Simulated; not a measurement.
The numbers below are computed, except where a source is named.
Ar3+, 15 electrons, occupied as [Ne] 3s2 3p3 (the NIST ground configuration).

Level of theory: scalar-relativistic Kohn-Sham, PBEsol, spin-polarised, spherical densities, point nucleus; open shells are filled with parallel spins first (a radial shooting solver on a logarithmic mesh with Libxc functionals).

Energy parts (eV):
total: -14296.917
kinetic: 14372.515
electron-nucleus: -33454.987
Hartree: 5568.941
exchange-correlation: -783.386

Orbitals (lengths in bohr, moments of r in powers of bohr; <r^-3> diverges for s and p1/2; r(max) is where P^2 peaks):
| orbital | occ. | eigenvalue (eV) | <r^4> | <r^-3> | r(max) |
|---|---|---|---|---|---|
| 1s up | 1 | -3165.325 | 0.0002532 | - | 0.05612 |
| 1s down | 1 | -3164.540 | 0.0002530 | - | 0.05611 |
| 2s up | 1 | -344.5217 | 0.07421 | - | 0.3386 |
| 2s down | 1 | -343.7752 | 0.07347 | - | 0.3388 |
| 2p up | 3 | -278.0607 | 0.06533 | 127.3 | 0.2803 |
| 2p down | 3 | -277.0341 | 0.06455 | 127.1 | 0.2807 |
| 3s up | 1 | -67.1967 | 5.595 | - | 1.132 |
| 3s down | 1 | -62.5140 | 5.907 | - | 1.131 |
| 3p up | 3 | -51.5208 | 8.104 | 14.38 | 1.196 |
| 3p down | 0 | -47.0241 | 8.951 | 14.08 | 1.199 |

The highest occupied level is 3p up at -51.521 eV. The density falls to 0.001 e/bohr^3 at r = 2.96 bohr. For comparison, the ionisation energy in NIST's Atomic Spectra Database is 59.6 eV (semi-empirical). In exact Kohn-Sham theory the highest level is minus the ionisation energy, but local and semilocal functionals leave it too shallow, through self-interaction and a potential that decays too fast; potentials with the right tail come closer. Spin moment in Bohr magnetons: 3. Summed over all electrons, <r^2> = 11.99 bohr^2, which gives a Langevin (diamagnetic) susceptibility term of -9.49 x 10^-6 cm^3/mol.

Timing: the calculation behind this took 0.12 s on one thread (processor not recorded).
